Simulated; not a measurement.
`CB(F)O[SiH3]` + `CCO` → `CCOB(C)F` + `O[SiH3]`  (ligand exchange at a B–O bond)

Calculated with an electronic-structure code (gas phase, PBE0-D4/def2-TZVP geometries, no zero-point term in ΔE). CCSD(T)/CBS adds triple-zeta CCSD(T) − MP2 to the extrapolated MP2 energy (def2 sets, frozen cores). Functionals use def2-TZVPP. Each species was taken in one conformer, which may not be the lowest.

Task: Is it downhill or uphill in electronic energy at CCSD(T)/CBS, and by how much? (Estimate.)

Result: Computed: Downhill: ΔE = -4.4 kJ/mol.

Task: What do these levels give: r2SCAN-D4, PBE0-D4, ωB97X-V, PBE, PBE0, MP2/def2-TZVPP, SCS-MP2/def2-TZVPP, CCSD/def2-TZVPP, CCSD(T)/def2-TZVPP, MP2/def2-QZVPP, SCS-MP2/def2-QZVPP, MP2/CBS(def2)? (Best estimate.)

Result: the program gave: r2SCAN-D4 -4.7, PBE0-D4 -3.6, ωB97X-V -4.0, PBE -4.4, PBE0 -3.1, MP2/def2-TZVPP -5.7, SCS-MP2/def2-TZVPP -4.5, CCSD/def2-TZVPP -3.5, CCSD(T)/def2-TZVPP -4.7, MP2/def2-QZVPP -5.4, SCS-MP2/def2-QZVPP -4.2, MP2/CBS(def2) -5.4 kJ/mol.

Largest T1 diagnostic among the species: 0.012.

In def2-TZVPP, CCSD(T) changes the Hartree–Fock value by −6.6 kJ/mol (the triples alone add −1.1 kJ/mol) and MP2 changes it by −7.7 kJ/mol.

Wall times of runs on species here: PBE0-D4/def2-TZVP vibrational analysis (3 runs), 22 s to 2 min each. They ran on 2 to 4 threads of Arm Neoverse V1 (where recorded). Some shared hosts; development build.
